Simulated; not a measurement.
K+, 18 electrons, occupied as [He] 2s2 2p5 3s2 3p6 3d1 (not the ground configuration). Method: Dirac Kohn-Sham, PBE, spin-unpolarised, spherical densities, point nucleus; open shells fill j = l - 1/2 first; computed with a radial shooting solver on a logarithmic mesh with Libxc functionals.

Unscreened Slater integrals over Kohn-Sham orbitals (hartree). Large and small components are both included. Empty in this configuration: 3d5/2.

integral           value
F0(3d3/2,3d3/2)  0.43153
F2(3d3/2,3d3/2)  0.18684
F0(3d3/2,3p3/2)  0.52739
F2(3d3/2,3p3/2)  0.23050
G1(3d3/2,3p3/2)  0.28431
G3(3d3/2,3p3/2)  0.16753
F0(3d3/2,3p1/2)  0.52846
G1(3d3/2,3p1/2)  0.28437
F0(3d3/2,3s1/2)  0.54405
G2(3d3/2,3s1/2)  0.20735
F0(3d3/2,3d5/2)  0.43095
F2(3d3/2,3d5/2)  0.18657
G2(3d3/2,3d5/2)  0.18653
G4(3d3/2,3d5/2)  0.11377
F0(3p3/2,3p3/2)  0.68593
F2(3p3/2,3p3/2)  0.34295
F0(3p3/2,3p1/2)  0.68789
G2(3p3/2,3p1/2)  0.34383
F0(3p3/2,3s1/2)  0.71582
G1(3p3/2,3s1/2)  0.47429
F0(3p3/2,3d5/2)  0.52648
F2(3p3/2,3d5/2)  0.22993
G1(3p3/2,3d5/2)  0.28356
G3(3p3/2,3d5/2)  0.16708
F0(3p1/2,3p1/2)  0.68987
F0(3p1/2,3s1/2)  0.71803
G1(3p1/2,3s1/2)  0.47598
F0(3p1/2,3d5/2)  0.52754
G3(3p1/2,3d5/2)  0.16702
F0(3s1/2,3s1/2)  0.74979
F0(3s1/2,3d5/2)  0.54306
G2(3s1/2,3d5/2)  0.20670
F0(3d5/2,3d5/2)  0.43037
F2(3d5/2,3d5/2)  0.18631
F4(3d5/2,3d5/2)  0.11363

The calculation behind this needed 0.08 s of wall time on one thread of Intel Xeon Platinum 8375C. The host was shared, so the time is rough.
